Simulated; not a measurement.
Species: Ra21+. Configuration: [Kr] 4d10 4f14 5s2 5p5. Calculated with a radial shooting solver on a logarithmic mesh with Libxc functionals: scalar-relativistic Kohn-Sham, PBEsol, spin-polarised, spherical densities, finite nucleus; open shells are filled with parallel spins first (spin-orbit coupling, left out, can overturn this in heavy ions); Fermi nuclear charge, rms radius 5.7211 fm.

Unscreened Slater integrals over Kohn-Sham orbitals (cm^-1). They are taken over the spin-up orbitals.

\begin{tabular}{lr}
integral & value \\ \hline
F0(5p,5p) & 261010 \\
F2(5p,5p) & 141520 \\
F0(5p,5s) & 271720 \\
G1(5p,5s) & 182680 \\
F0(5p,4f) & 318240 \\
F2(5p,4f) & 104550 \\
G2(5p,4f) & 33632 \\
G4(5p,4f) & 30922 \\
F0(5s,5s) & 284640 \\
F0(5s,4f) & 341100 \\
G3(5s,4f) & 41278 \\
F0(4f,4f) & 526080 \\
F2(4f,4f) & 270770 \\
F4(4f,4f) & 174680 \\
F6(4f,4f) & 127140 \\
\end{tabular}

Derived for the open shells (J is the average intra-shell exchange parameter used in DFT+U). 5p: J = F2/5 = 28300 cm^-1.

Cost: the calculation behind this took 0.25 s on one thread (processor not recorded).
